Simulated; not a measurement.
All-electron atom: Sb V in [Kr] 4d9 5s2 (not the ground configuration). All-electron calculation, scalar-relativistic Kohn-Sham, PBE, spin-polarised, spherical densities, finite nucleus; open shells are filled with parallel spins first (spin-orbit coupling, left out, can overturn this in heavy ions); Fermi nuclear charge, rms radius 4.6802 fm. Program: a radial shooting solver on a logarithmic mesh with Libxc functionals.

Unscreened Slater integrals over Kohn-Sham orbitals (cm^-1). They are taken over the spin-up orbitals.

| integral | value |
|---|---|
| F0(5s,5s) | 103600 |
| F0(5s,4d) | 125120 |
| G2(5s,4d) | 17098 |
| F0(5s,4p) | 128080 |
| G1(5s,4p) | 9803.2 |
| F0(4d,4d) | 200010 |
| F2(4d,4d) | 101460 |
| F4(4d,4d) | 67284 |
| F0(4d,4p) | 214910 |
| F2(4d,4p) | 109170 |
| G1(4d,4p) | 138800 |
| G3(4d,4p) | 85915 |
| F0(4p,4p) | 233760 |
| F2(4p,4p) | 122900 |

Derived for the open shells (J is the average intra-shell exchange parameter used in DFT+U). 4d: Racah B = F2/49 - 5 F4/441 = 1308 cm^-1, C = 35 F4/441 = 5340 cm^-1, C/B = 4.08, F4/F2 = 0.663, J = (F2 + F4)/14 = 12050 cm^-1.

Timing: the run behind this took 0.25 s on one thread (processor not recorded).
